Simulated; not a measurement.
Er I, 68 electrons, occupied as [Xe] 4f11 5d1 6s2 (not the ground configuration). Method: Dirac Kohn-Sham, LDA (Slater exchange, Perdew-Wang correlation), spin-unpolarised, spherical densities, point nucleus; open shells are shared between the two j in proportion to 2j + 1; computed with a radial shooting solver on a logarithmic mesh with Libxc functionals.

Normalised radial functions P(r) = r R(r) (large component), r in bohr:

r           5p1/2
0.001873   0.0081
0.00218    0.0097
0.002538   0.0118
0.002979   0.0144
0.003468   0.0175
0.004037   0.0214
0.0047     0.0261
0.005515   0.0323
0.006421   0.0396
0.007475   0.0485
0.008772   0.0598
0.01021    0.0728
0.01189    0.0882
0.01384    0.1060
0.01624    0.1273
0.01891    0.1497
0.02201    0.1731
0.02583    0.1973
0.03007    0.2174
0.03501    0.2316
0.04075    0.2355
0.04782    0.2236
0.05568    0.1921
0.06481    0.1373
0.07606    0.0539
0.08855   -0.0454
0.1031    -0.1537
0.12      -0.2534
0.1408    -0.3239
0.1639    -0.3332
0.1909    -0.2688
0.224     -0.1193
0.2607     0.0787
0.3035     0.2871
0.3534     0.4472
0.4147     0.5025
0.4828     0.4136
0.562      0.1924
0.6595    -0.1355
0.7678    -0.4673
0.8939    -0.7484
1.041     -0.9270
1.221     -0.9803
1.422     -0.9131
1.655     -0.7651
1.942     -0.5697
2.261     -0.3882
2.632     -0.2382
3.064     -0.1306
3.596     -0.0607
4.186     -0.0254
4.873     -0.0090
5.719     -0.0025
6.658     -0.0006
7.751     -0.0001
9.023     0.0000
10.59     0.0000
12.33     0.0000

5p1/2: eigenvalue -33.964 eV, 3 radial nodes at r = 0.0828, 0.246, 0.619 bohr, <r> = 1.39 bohr, 90 % of the charge inside 2.04 bohr.

Run time: the calculation behind this took 0.25 s on one thread (processor not recorded).
